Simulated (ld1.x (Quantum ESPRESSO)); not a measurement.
Scattering properties, TM potential for At (Z = 85)

ld1.x (Quantum ESPRESSO) 7.5 input, shortened:

```
&input
   title='At', zed=85., rel=2, dft='PZ', iswitch=3,
   config='[Xe] 4f14 5d10 6s1.5 6p5.5', rel_dist='average'
 /
 &inputp
   pseudotype=2, tm=.true., lloc=0,
   nlcc=.true., new_core_ps=.true., rcore=0.90
 /
3
6P  2  1   5.50   0.00  2.15  2.15  0.0
5D  3  2  10.00   0.00  1.45  1.45  0.0
6S  1  0   1.50   0.00  1.30  1.30  0.0
 &test
   configts(1)='5d10 6s1.5 6p5.5'
 /
```

Open shells are filled in proportion to 2j + 1 (rel_dist='average').

The phase is arctan(r·u′/u) with u = r·R(r), unwrapped; energies in Ry, scanned from -5 to 5 Ry. A pole is an energy at which the radial function vanishes at the test radius. The pseudo phase is shifted by a multiple of π to meet the all-electron one at the reference energy, and phase errors are pseudo minus all-electron; the curves can meet again beyond the range given. Levels narrower than the energy grid can be missing from the lists of poles.

```
channel  radius (bohr)  reference energy (Ry)  poles, all-electron  poles, pseudo  unbroken range about the reference energy with phases within 0.05 rad  phase error 1 Ry above the reference energy (rad)
      s           2.34                  -1.47                 0.06    -0.50, 0.70                                                             below -0.6                                             -0.098
   p1/2           2.34                  -0.69                 1.54           1.57                                                              below 4.8                                             +0.001
   p3/2           2.34                  -0.47                 2.54           2.42                                                        the whole range                                             -0.004
   d3/2           2.34                  -3.13                -3.01          -3.01                                                              below 0.6                                             +0.002
   d5/2           2.34                  -2.84                -2.69          -2.69                                                              below 0.8                                             +0.002
```

Note: ghost state, extra bound levels that the all-electron valence spectrum of the same l lacks: p1/2 at -1081.7 eV. A true bound ghost makes a file unfit for plane-wave use.

Phases in the d3/2 channel:

```tsv
E (Ry)	all-electron	pseudo
-5.00	1.359	1.359
-4.48	1.337	1.337
-3.96	1.296	1.297
-3.44	1.109	1.111
-2.92	-1.638	-1.637
-2.40	-1.760	-1.759
-1.88	-1.810	-1.807
-1.36	-1.854	-1.850
-0.84	-1.906	-1.899
-0.32	-1.980	-1.967
0.20	-2.098	-2.071
0.72	-2.320	-2.256
1.24	-2.812	-2.638
1.76	-3.621	-3.355
2.28	-4.147	-3.984
2.80	-4.385	-4.290
3.32	-4.508	-4.444
3.84	-4.584	-4.533
4.36	-4.636	-4.593
4.88	-4.676	-4.636
```

Run time: the run behind this took 1.9 s on one thread (processor not recorded).
